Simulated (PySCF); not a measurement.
An unknown is described by computed data only.

Formula: C6H6F3N.

* 13C NMR: chemical shifts (computed TMS as zero) by class: 154.3 (1 C), 132.1 (1 C), 129.1 (1 C), 120.5 (1 C), 28.3 (1 C), 20.7 (1 C) ppm [GIAO PBE0/pcSseg-1]
* NMR, other nuclei: isotropic shieldings of nuclei other than C and H, by class: -36 (1 N), 243 (3 F) ppm [GIAO PBE0/pcSseg-1]
* Dipole: 3.45 D [PBE0/def2-SVPD]
* UV, first state: lowest singlet excitation: 6.93 eV (179 nm, f = 0.376) [TDDFT PBE0/def2-SVPD]
* 1H NMR: chemical shifts (computed TMS as zero) by class: 5.90 (1 H), 2.95 (2 H), 2.32 (3 H) ppm [GIAO PBE0/pcSseg-1]
* Triplet: lowest triplet excitation (Tamm–Dancoff): 4.15 eV [TDA PBE0/def2-SVPD]
* Polarisability: 76.7 au [PBE0/def2-SVPD]
* Rotational structure: rotational constants A, B, C: 2.794, 0.663, 0.642 GHz [GFN2-xTB]

The electronic properties come from PySCF, for the isolated species, density fitting. Levels stand in brackets. NMR shifts are as computed; neighbouring signals can stand in another order in a measured spectrum. Isolated species at its GFN2-xTB geometry (one conformer only). Each NMR value is the plain mean over a class of atoms that symmetry, rotation or inversion makes alike.

Problem. What is the compound? Reason from the data.

Solution. Numbering: `[CH3:1]/[C:2](=[CH:3]\[C:4]([F:5])([F:6])[F:7])[CH2:8][C:9]#[N:10]`. Its formula, C6H6F3N, gives 3 degrees of unsaturation: 0 rings and 3 π bonds in the structure found. 6 carbons fall into 6 classes; from least to most shielded: fully substituted alkene carbon [C2] (154.3 ppm), CF3 carbon [C4] (132.1 ppm), alkene CH carbon [C3] (129.1 ppm), nitrile carbon [C9] (120.5 ppm), sp3 carbon next to a nitrile [C8] (28.3 ppm), allylic carbon [C1] (20.7 ppm). Hydrogen classes from least to most shielded: 1 H on an alkene CH carbon, C3 (5.90 ppm), 2 H on an sp3 carbon next to a nitrile, C8 (2.95 ppm), 3 H on an allylic carbon, C1 (2.32 ppm, a mean of values up to 1.0 ppm apart in this geometry). The other shieldings belong to: -36 ppm, nitrile nitrogen [N10]; 243 ppm, fluorine of a CF3 group [F5/F6/F7]. S1 is mainly HOMO→LUMO (weight 0.90); the largest Löwdin shares of the orbital it empties are 0.38 on the alkene CH carbon, 0.30 on the fully substituted alkene carbon and 0.07 on the allylic carbon, of the orbital it fills 0.30 on the fully substituted alkene carbon, 0.27 on the alkene CH carbon, 0.06 on the CF3 carbon and 0.05 on the sp3 carbon next to a nitrile. The optimised geometry has point group C1 and is an asymmetric top. Structure: `C/C(=C\C(F)(F)F)CC#N`. Computed isomers that give other values at the same levels: `C=C(CC(F)F)[C@H](F)C#N` (13C chemical shifts (computed TMS as zero) by class: 144.4 (1 C), 125.3 (1 C), 124.6 (1 C), 119.6 (1 C), 82.4 (1 C), 42.4 (1 C) ppm); `CC/C=C(\C#N)C(F)(F)F` (13C chemical shifts (computed TMS as zero) by class: 168.3 (1 C), 130.8 (1 C), 117.3 (1 C), 112.5 (1 C), 30.6 (1 C), 15.0 (1 C) ppm); `FC(F)(F)Cn1cccc1` (13C chemical shifts (computed TMS as zero) by class: 132.7 (1 C), 125.4 (2 C), 116.2 (2 C), 55.2 (1 C) ppm). The assignments are read from this structure; whether some other isomer fits the data as well wasn't checked.

Shape of the structure used: `[CH3:1]/[C:2](=[CH:3]\[C:4]([F:5])([F:6])[F:7])[CH2:8][C:9]#[N:10]`: C2–C3–C4–F5 -57°, C1–C2–C8–C9 -70°.

Wall time of the runs with 16 atoms in the input: PBE0/pcSseg-1 NMR shielding (4 runs), 27 to 66 s each; TDDFT PBE0/def2-SVPD, 55 s. They ran on one thread of Arm Neoverse N1 or Arm Neoverse V2 (where recorded). This isn't a like-for-like benchmark. Some hosts were shared with other jobs, which can slow a run.
